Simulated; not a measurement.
Two members of one family (BCl3 adduct), computed with an electronic-structure code in the gas phase. The two geometries come from different levels. Binding counts from free atoms in the multiplicity of their measured ground term, without zero-point energy. A dash marks a value that wasn't run or was left out as unsound. The structures are stationary points that may keep the symmetry of their start.

First: B(OCMe2)Cl3 (singlet, charge 0, B3LYP-D4/def2-SVP geometry).

```xyz
14

B    -1.817    1.131    0.054
O    -0.983   -0.227    0.058
C     0.242   -0.445    0.001
C     0.674   -1.871    0.038
C     1.255    0.634   -0.095
H     1.288   -2.089   -0.852
H     1.329   -2.025    0.913
H    -0.189   -2.544    0.086
H     1.114    1.320    0.757
H     1.028    1.243   -0.987
H     2.278    0.240   -0.129
Cl   -1.422    1.967   -1.543
Cl   -1.255    2.080    1.533
Cl   -3.542    0.584    0.167
```

```json
{"level": "PBE-D4/def2-SVP", "HOMO (eV)": "-6.13", "LUMO (eV)": "-3.66", "gap (eV)": "2.47", "vertical IE (eV)": "–", "binding per atom (eV)": "4.26"}
{"level": "PBE-D4/def2-TZVP", "HOMO (eV)": "-6.43", "LUMO (eV)": "-3.76", "gap (eV)": "2.67", "vertical IE (eV)": "9.32", "binding per atom (eV)": "4.20"}
{"level": "r2SCAN-D4/def2-TZVP", "HOMO (eV)": "-6.76", "LUMO (eV)": "-3.59", "gap (eV)": "3.18", "vertical IE (eV)": "–", "binding per atom (eV)": "4.11"}
{"level": "PBE0-D4/def2-SVP", "HOMO (eV)": "-7.57", "LUMO (eV)": "-2.71", "gap (eV)": "4.86", "vertical IE (eV)": "–", "binding per atom (eV)": "4.18"}
{"level": "PBE0-D4/def2-TZVP", "HOMO (eV)": "-7.80", "LUMO (eV)": "-2.74", "gap (eV)": "5.07", "vertical IE (eV)": "9.82", "binding per atom (eV)": "4.11"}
```

Second: B(NHMe2)Cl3 (singlet, charge 0, PBE-D4/def2-SVP geometry).

```csv
atom,x (Å),y (Å),z (Å)
B1,-0.2204,1.4868,-0.2076
N2,0.2876,-0.0247,0.2357
C3,0.8206,-0.8254,-0.9010
C4,-0.7339,-0.7898,1.0017
H5,1.0733,0.1904,0.8732
H6,1.6187,-0.2467,-1.3976
H7,-0.0055,-0.9881,-1.6183
H8,1.2067,-1.7958,-0.5329
H9,-0.3132,-1.7590,1.3311
H10,-1.0529,-0.1842,1.8674
H11,-1.6033,-0.9544,0.3381
Cl12,1.2404,2.2947,-0.9967
Cl13,-0.6798,2.3398,1.3643
Cl14,-1.6383,1.2564,-1.3573
```

What does the change do? Estimate second minus first.


| level | Δ HOMO (eV) | Δ LUMO (eV) | Δ gap (eV) | Δ vertical IE (eV) | Δ binding per atom (eV) |
| --- | --- | --- | --- | --- | --- |
| PBE-D4/def2-SVP | -0.10 | 3.52 | 3.61 | – | -0.32 |
| PBE-D4/def2-TZVP | -0.11 | 3.15 | 3.26 | 0.12 | -0.30 |
| r2SCAN-D4/def2-TZVP | -0.13 | 3.54 | 3.67 | – | -0.29 |
| PBE0-D4/def2-SVP | -0.12 | 3.46 | 3.58 | – | -0.29 |
| PBE0-D4/def2-TZVP | -0.13 | 2.97 | 3.10 | 0.14 | -0.28 |

Wall times with 14 atoms in the input: PBE-D4/def2-SVP single point (2 runs), 2.4 s each on 2 threads; PBE0-D4/def2-SVP single point (2 runs), 3.8 to 4.1 s each on 2 threads; PBE-D4/def2-TZVP single point (5 runs), 9.5 to 13 s each on one NVIDIA H100 GPU, with 2 threads; r2SCAN-D4/def2-TZVP single point (4 runs), 6 to 15 s each on one NVIDIA H100 GPU, with 2 threads; PBE-D4/def2-SVP relaxation, 12 s on 2 threads; PBE0-D4/def2-TZVP single point (6 runs), 8.5 to 15 s each on one NVIDIA H100 GPU, with 2 threads; B3LYP-D4/def2-SVP relaxation, 25 s on 2 threads. They ran on 2 threads of AMD EPYC 7R13, plus one NVIDIA H100 GPU for 15 of the runs. This isn't a like-for-like benchmark. The hosts and some GPUs were shared with other jobs. The program was a development build.
